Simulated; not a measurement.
Someone meant to run MP2/STO-3G on CH₂Cl₂, charge +1, doublet, geometry from GFN2-xTB (a state made from the parent by changing its charge; the spin is typed, not shown lowest).

The input:
Input:
```yaml
crystal:
  periodic: [false, false, false]
  atoms:
    - {symbol: Cl, position_ang: [-1.48131343, 0.22251742, -0.01946418]}
    - {symbol: C, position_ang: [-0.00650185, -0.72482176, 0.05476107]}
    - {symbol: Cl, position_ang: [1.48507175, 0.19645772, -0.01218985]}
    - {symbol: H, position_ang: [-0.01401971, -1.32008177, 0.98798606]}
    - {symbol: H, position_ang: [-0.01086066, -1.45356506, -0.77843402]}
basis:
  gaussian:
    orbitals: STO-3G
total_charge: 1
magnetization: {spin_polarized: true, initial_magnetization: 1}
correlation: {method: mp2}
accuracy: tight
```

The log (banner, timings and long lists left out):

```
Error: YAML parse error: error: line 15 column 1: unknown variant `tight`, expected one of low, medium, high
  --> <input>:15:1
   |
13 | magnetization: {spin_polarized: true, initial_magnetization: 1}
14 | correlation: {method: mp2}
15 | accuracy: tight
   | ^ unknown variant `tight`, expected one of low, medium, high
```

Diagnose this run.

accuracy has a value that isn't offered. The program stops before any SCF cycle: `Error: YAML parse error: error: line 15 column 1: unknown variant 'tight', expected one of low, medium, high`. Mend: low, medium or high.
```diff
 correlation: {method: mp2}
-accuracy: tight
```
The mended run converges to -947.40724 Eh.
